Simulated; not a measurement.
Isomers of C5H11B9MoO3²⁻ (singlet), relaxed with r2SCAN-D4/def2-SVP; total energies from the program at PBE0-D4/def2-TZVP.

```json
{"isomer": "A", "description": "[Mo(1,7-C2B9H11)(CO)3]2- (C₅H₁₁B₉MoO₃²⁻)", "energy (Eh)": "-714.53285"}
{"isomer": "B", "description": "[Mo(1,2-C2B9H11)(CO)3]2- (C5H11B9MoO3²⁻)", "energy (Eh)": "-714.50792"}
```

In the def2 sets Mo takes a core potential; there is no spin–orbit coupling. Single mean-field runs in def2-TZVP are fitted with def2-universal-jkfit. A multiply charged anion in the gas phase is held together partly by the finite basis.

A: The highest occupied level of the charge -2 singlet lies above zero (up to 1.52 eV). The electron is either unbound and held by the finite basis, or the level is raised by self-interaction error. B: The highest occupied level of the charge -2 singlet lies above zero (up to 1.46 eV). The electron is either unbound and held by the finite basis, or the level is raised by self-interaction error.

Problem. Work out the relative energies (1 Eh = 2625.5 kJ/mol) and the Boltzmann populations at 800 K from electronic energies alone (R = 8.314 J/mol/K).

Solution. ΔE: A 0.0, B 65.5 kJ/mol. RT = 6.65 kJ/mol. Factors exp(−ΔE/RT): A 1, B 5.28e-05; sum 1.000. Populations: A 100.0 %, B 0.0 %. Zero-point energy, vibrational entropy and symmetry numbers are left out and can shift these; an error of 4 kJ/mol changes a ratio by a factor of 1.8. Over the other density-functional and correlated levels in def2 sets, the gap between A and B ranges from 62 to 72 kJ/mol.

Timing: of two timed runs behind this (PBE0-D4/def2-TZVP single point; inputs of 29 atoms), the shorter took 3 s of wall time and the longer 6 s, on one NVIDIA H100 GPU, with 2 threads of AMD EPYC 7R13. Launch command: `dft run in.yaml --threads 2 --pin off --events-out ev --progress --plain --max-ram 22528MiB --backend cuda --devices 0, --max-vram 18GiB`. The hosts and some GPUs were shared, so the times are rough. The program was a development build.
